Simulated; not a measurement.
These are B3LYP-D3(BJ)/def2-SVP in values and carry that method's errors. Gas-phase values, no solvent. One relaxed conformer stands for a flexible species; it need not be the lowest. B3LYP has the VWN-RPA correlation part, as in Gaussian.  In the def2 sets, heavy atoms carry core potentials.

Reference species: adamantane-like cage (HSn)3(methylSn)O6 (neutral, multiplicity 1).

The HOMO is -7.70 eV and the LUMO is -1.98 eV. The HOMO–LUMO gap comes out as 5.72 eV.

Changed species: adamantane-like cage (HSn)3(cyclopentylSn)O6 (Y = cyclopentyl; the reference has Y = methyl).

**Question.** Predict the effect on the HOMO, LUMO and HOMO–LUMO gap.

**Answer.** the HOMO rises by 0.08 eV, to -7.62 eV; the LUMO rises by 0.06 eV, to -1.92 eV; the HOMO–LUMO gap is nearly the same.
